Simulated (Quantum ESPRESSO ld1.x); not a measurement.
Q: Pu XLV, 50 electrons, occupied as [Kr] 4d10 4f4 (the NIST ground configuration). Calculated with ld1.x of Quantum ESPRESSO 7.5: Dirac Kohn-Sham, PW91, spin-unpolarised, spherical densities, point nucleus; open shells are shared between the two j in proportion to 2j + 1. Some entries of the table are withheld. Estimate them.

orbital     occ.  eigenvalue (hartree)  <r^2> (bohr^2)
1s1/2          2                   (1)       0.0002456
2s1/2          2             -914.6443        0.003607
2p1/2          2             -884.7967        0.002475
2p3/2          4             -727.9778        0.003638
3s1/2          2             -283.4656         0.02314
3p1/2          2                   (2)         0.02074
3p3/2          4                   (3)         0.02663
3d3/2          4                   (4)         0.01990
3d5/2          6                   (5)         0.02145
4s1/2          2             -118.3048         0.09843
4p1/2          2             -112.2761         0.09670
4p3/2          4             -101.2549          0.1174
4d3/2          4              -91.9083             (6)
4d5/2          6              -89.7571             (7)
4f5/2    1.71429              -78.1902         0.09765
4f7/2    2.28571              -77.5479         0.09994

A: 
(1) 1s1/2 eigenvalue (hartree): -4557.5311
(2) 3p1/2 eigenvalue (hartree): -270.0874
(3) 3p3/2 eigenvalue (hartree): -233.3262
(4) 3d3/2 eigenvalue (hartree): -212.6286
(5) 3d5/2 eigenvalue (hartree): -205.2522
(6) 4d3/2 <r^2> (bohr^2): 0.1112
(7) 4d5/2 <r^2> (bohr^2): 0.1170

Time and hardware: the calculation behind this took 1.4 s (wall time) on one thread (processor not recorded).
